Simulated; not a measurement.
Trend from Rf4+ to Hs4+: ionisation energy by Delta-SCF between NIST ground configurations, and size. All-electron calculation, Dirac Kohn-Sham, LDA (Slater exchange, Perdew-Wang correlation), spin-unpolarised, spherical densities, finite nucleus; open shells fill j = l - 1/2 first; Fermi nuclear charge, rms radius of each element as measured or else 0.836 A^(1/3) + 0.57 fm. Program: a radial shooting solver on a logarithmic mesh with Libxc functionals.

| species | configuration | IE (eV) | NIST (eV) | kind | outermost | <r> outermost (bohr) | r at 0.001 e/bohr^3 (bohr) |
|---|---|---|---|---|---|---|---|
| Rf4+ | [Rn] 5f14 | 64.071 | 64 | theory | 6p3/2 | 1.49 | 3.06 |
| Db4+ | [Rn] 5f14 6d1 | 45.233 | 43 | theory | 6d3/2 | 1.90 | 3.24 |
| Sg4+ | [Rn] 5f14 6d2 | 47.469 | 47.2 | semi-emp. | 6d3/2 | 1.84 | 3.33 |
| Bh4+ | [Rn] 5f14 6d3 | 49.664 | 49.0 | semi-emp. | 6d3/2 | 1.78 | 3.37 |
| Hs4+ | [Rn] 5f14 6d4 | 51.830 | 51.2 | semi-emp. | 6d3/2 | 1.72 | 3.37 |

Reference values: NIST Atomic Spectra Database (exp. = measured, semi-emp. = semi-empirical, theory = theoretical value adopted there). Spin polarisation and multiplet splitting are left out, so open shells lie too high by an amount that depends on their filling.

Beside tabulated values, note that spin-unpolarised runs miss the spin-polarisation part of the exchange energy of open shells.

Cost: 10 timed runs behind this needed 0.24 to 0.27 s of wall time each (median 0.27 s), on one thread (processor not recorded).
